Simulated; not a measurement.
Neutral roentgenium inside a hard spherical wall (all orbitals vanish at R), configuration held at [Rn] 5f14 6d10 7s1 and not refilled when levels cross. Method: scalar-relativistic Kohn-Sham, PBEsol, spin-polarised, spherical densities, finite nucleus; open shells are filled with parallel spins first (spin-orbit coupling, left out, can overturn this in heavy ions); Fermi nuclear charge, rms radius 6.05 fm (estimated from 0.836 A^(1/3) + 0.57 fm); computed with a radial shooting solver on a logarithmic mesh with Libxc functionals. Eigenvalues in eV for spin up, with the zero of energy where the potential of the charges vanishes at infinity; a dash marks a level that is unbound or too diffuse for the functional's potential to be trusted. A positive occupied level is held by the wall or, in an anion where self-interaction has pushed it up, behind a barrier. The pressure on the wall is -dE/dV.

| R (bohr) | E (hartree) | kinetic (hartree) | e(5f) | e(6p) | e(7s) | e(6d) | e(7p, empty) | e(7d, empty) | pressure (GPa) |
|---|---|---|---|---|---|---|---|---|---|
| free | -45770.9999 | 60081.337 | -63.089 | -56.187 | -8.659 | -6.566 | - | - | 0 |
| 20 | -45770.9999 | 60081.337 | -63.089 | -56.187 | -8.659 | -6.566 | - | - | < 0.0001 |
| 10 | -45770.9999 | 60081.337 | -63.084 | -56.182 | -8.655 | -6.562 | -0.753 | 3.109 | 0.00150 |
| 8 | -45770.9991 | 60081.346 | -63.033 | -56.132 | -8.616 | -6.517 | -0.406 | 5.045 | 0.0449 |
| 7 | -45770.9963 | 60081.373 | -62.902 | -56.006 | -8.512 | -6.406 | 0.071 | 6.938 | 0.259 |
| 6 | -45770.9836 | 60081.474 | -62.487 | -55.608 | -8.168 | -6.054 | 1.140 | 10.257 | 1.60 |
| 5 | -45770.9242 | 60081.873 | -61.185 | -54.384 | -7.016 | -4.965 | 3.812 | 16.817 | 11.1 |
| 4 | -45770.6207 | 60083.553 | -57.119 | -50.679 | -2.933 | -1.521 | 11.568 | 32.101 | 92.4 |
| 3.5 | -45770.1075 | 60086.063 | -52.507 | -46.619 | 2.438 | 2.556 | 20.859 | 47.906 | 300 |
| 2.5 | -45764.8927 | 60108.871 | -28.324 | -25.946 | 41.270 | 27.335 | 80.881 | 132.84 | 4910 |

Timing: 10 timed runs behind this needed 0.43 to 0.5 s of wall time each (median 0.47 s), on one thread (processor not recorded).
